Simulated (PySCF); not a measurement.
NICS in rings of unrelated molecules.

Definitions: NICS(0) = −σiso at the ring centroid; NICS(1) = −σiso and NICS(1)zz = −σzz at ±1 Å along the ring normal z. Level: GIAO PBE0/pcSseg-1 (PySCF, non-relativistic, gas phase) on the GFN2-xTB geometries, one conformer each. Atom numbers follow the mapped SMILES.

Problem. Order these rings by mean NICS(1)zz, lowest (most negative) first (ppm).
A. ring C5–C6–C7–S8–C9 in `[CH3:1][P:2]([CH3:3])(=[S:4])[c:5]1[cH:6][cH:7][s:8][cH:9]1`
B. ring C5–C6–C7 in `[CH3:1][Si@H:2]([C:3]#[C:4][CH:5]1[CH2:6][CH2:7]1)[SiH2:8][SiH3:9]`
C. ring C3–C4–O5–C6–C7–C8 in `[H]/[N:1]=[CH:2]\[C@H:3]1[CH2:4][O:5][CH2:6][CH2:7][C:8]1=[O:9]`
D. ring C2–P3–C4–C6–C7 in `[F:1][c:2]1[pH:3][c:4]([SiH3:5])[cH:6][c:7]1[SiH3:8]`
E. ring C4–C5–C6–C7–C9–S10 in `[F:1][CH:2]([F:3])[C@H:4]1[CH2:5][CH2:6][C:7](=[S:8])[CH2:9][S:10]1`
F. ring N4–N5–C6–C7–C9 in `[CH2:1]=[CH:2][CH2:3][n:4]1[n:5][cH:6][c:7]([CH3:8])[c:9]1[CH3:10]`
G. ring Si4–Si5–Si6–Si8 in `[CH3:1][C:2]#[C:3][Si@H:4]1[SiH2:5][Si@@H:6]([F:7])[SiH2:8]1`

Solution. F (-29.0), A (-26.4), B (-24.3), D (-8.6), C (0.6), E (1.8), G (5.6).

```
                            SMILES                                                           ring  NICS(0)  NICS(1)  NICS(1)zz  HOMA  rms pucker (Å)  ring atoms with four or more neighbours
                   C=CCn1ncc(C)c1C            5-membered ring with 2 N; formal bonds all aromatic    -12.9    -11.6      -29.0  0.96            0.00                                        0
                  CP(C)(=S)c1ccsc1              5-membered ring with S; formal bonds all aromatic    -12.7    -11.5      -26.4  0.78            0.00                                        0
     C[Si@H](C#CC1CC1)[SiH2][SiH3]                 3-membered carbocycle; formal bonds all single    -43.9     -8.6      -24.3     –            0.00                                        3
         Fc1[pH]c([SiH3])cc1[SiH3]  5-membered ring with P; bonds drawn aromatic by RDKit's count     -3.5     -5.1       -8.6  0.01            0.04                                        0
            [H]/N=C\[C@H]1COCCC1=O                6-membered ring with O; formal bonds all single     -2.2     -1.9        0.6     –            0.24                                        4
             FC(F)[C@H]1CCC(=S)CS1                6-membered ring with S; formal bonds all single     -2.2     -1.6        1.8     –            0.25                                        4
CC#C[Si@H]1[SiH2][Si@@H](F)[SiH2]1             4-membered ring with 4 Si; formal bonds all single      3.9     -0.1        5.6     –            0.03                                        4
```

NICS(0) gives another order. The isotropic NICS(1) gives the same order. HOMA uses Krygowski's 1993 parameters; it is left out where a ring has a four-coordinate atom, a triple bond, no multiple bond or a kind of bond without parameters. NICS(1) and NICS(1)zz are means over the two faces.

Time and hardware: 7 timed runs behind this (PBE0/pcSseg-1 NMR shielding; inputs of 16 to 23 atoms) took 27 to 84 s of wall time each (median 55 s), on one thread of various Arm Neoverse and Intel Xeon processors (where recorded). Some hosts were shared with other jobs.
